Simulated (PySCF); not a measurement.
Geometries of 2 isomers of CH6Cl2GeSi, from PBE0-D3(BJ)/def2-SVP geometry optimisation, gas phase in PySCF 2.14.0. One conformer each, no zero-point energy, no frequencies.

Task: Which isomer lies lower at this level?
A.
```xyz
11
angstrom
Cl    -1.621    0.332   -1.926
C     -1.698    0.192   -0.150
Cl    -1.673    1.792    0.638
Si    -0.206   -0.837    0.464
Ge     1.797    0.303   -0.132
H     -2.668   -0.262    0.089
H     -0.336   -0.985    1.946
H     -0.292   -2.185   -0.174
H      1.891    0.454   -1.658
H      3.004   -0.518    0.359
H      1.838    1.689    0.529
```
B.
```xyz
11
angstrom
Cl    -1.140   -2.131    0.659
C     -1.608   -0.620   -0.187
Si    -0.391    0.707    0.385
Cl    -0.805    2.443   -0.689
Ge     1.837    0.042   -0.108
H     -2.649   -0.384    0.074
H     -1.547   -0.796   -1.270
H     -0.625    0.990    1.829
H      2.329   -1.054    0.849
H      2.766    1.264   -0.003
H      1.870   -0.487   -1.554
```

Result: B. That is `ClC[Si@H](Cl)[GeH3]`, 39.6 kcal/mol below the other.

| SMILES | atoms numbered as above | E (Eh) | relative (kcal/mol) | relative (kJ/mol) | dipole (D) |
| --- | --- | --- | --- | --- | --- |
| ClC[Si@H](Cl)[GeH3] | [Cl:1][CH2:2][Si@H:3]([Cl:4])[GeH3:5] | -3327.26729 | 0.0 | 0.0 | 0.47 |
| ClC(Cl)[SiH2][GeH3] | [Cl:1][CH:2]([Cl:3])[SiH2:4][GeH3:5] | -3327.20416 | 39.6 | 165.7 | 1.35 |

Of two timed runs behind this (PBE0-D3(BJ)/def2-SVP geometry optimisation; inputs of 11 atoms), the shorter took 70 s of wall time and the longer 85 s, on one thread of Arm Neoverse N1 or Arm Neoverse V2. The hosts were shared, so the times are rough.
